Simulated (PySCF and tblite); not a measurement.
Results of a calculation; reference values are marked as such.
Dynamics report: rearrangement

System: C5H7FSi, numbered as in [F:1][SiH2:2][CH:3]1[CH:4]=[CH:5][CH:6]=[CH:7]1.

Motion: shift of Si2 from C3 to C7. The path came from a restrained scan, a climbing-image band and a saddle search at GFN2-xTB; energies are PBE/pcSseg-1 + D3(BJ), IEF-PCM chloroform//B3LYP-D3(BJ)/def2-SVP, thermal terms GFN2-xTB. Rates follow Eyring's equation with the number of equivalent paths and no tunnelling. Shieldings: GIAO at the same DFT level; methyl-like tops are averaged, other torsions stay as in the two minima; line shapes leave out couplings. Programs: tblite and PySCF.

```
 point  symmetry  E(GFN2) kcal/mol  E(DFT) kcal/mol  ZPE change kcal/mol  lowest mode cm⁻¹  dipole D
 start        C1               0.0              0.0                 0.00                58      1.47
saddle        C1               9.9              8.7                -0.08              246i      1.52
   end        C1               0.0              0.0                 0.00                59      1.47
```

- Electronic barrier: 8.7 kcal/mol
- Barrier with zero-point energy: 8.6 kcal/mol
- ΔH‡ (298 K): 8.1 kcal/mol
- ΔS‡ (298 K, symmetry apart): -3.8 cal/(mol K)
- Paths: 2 equivalent paths
- End point: the same structure with atoms interchanged, or its mirror image
- Mean lifetime of the start against this motion at 298 K: 510 ns
- Cost: 3.9 min on 1 thread of Arm Neoverse V1, on a host shared with other jobs (rough), peak memory 0.65 GiB, launched as `OMP_NUM_THREADS=1 python ens_run.py task.json out`

```tsv
T/K	ΔG‡ kcal/mol	k s⁻¹
200	9.0	1230
250	9.1	1.1×10⁵
298	9.3	2×10⁶
350	9.4	1.9×10⁷
400	9.6	9.5×10⁷
```

ΔG and ΔG‡ leave out symmetry numbers and mirror images; rates count paths: 2 out.

Sites that the motion interchanges:

```tsv
nucleus	site	ppm	scale
¹³C	C3	121.6	shielding σ
¹³C	C4	50.8	shielding σ
¹³C	C5	37.0	shielding σ
¹³C	C6	41.6	shielding σ
¹³C	C7	40.9	shielding σ
```

```json
{"nucleus": "¹³C", "sites": "C3 / C4 / C5 / C6 / C7", "¹H MHz": "200", "spread Hz": "4258", "coalescence K": "218", "k there s⁻¹": "8140"}
{"nucleus": "¹³C", "sites": "C3 / C4 / C5 / C6 / C7", "¹H MHz": "400", "spread Hz": "8517", "coalescence K": "226", "k there s⁻¹": "1.6×10⁴"}
{"nucleus": "¹³C", "sites": "C3 / C4 / C5 / C6 / C7", "¹H MHz": "800", "spread Hz": "17033", "coalescence K": "234", "k there s⁻¹": "3.3×10⁴"}
```
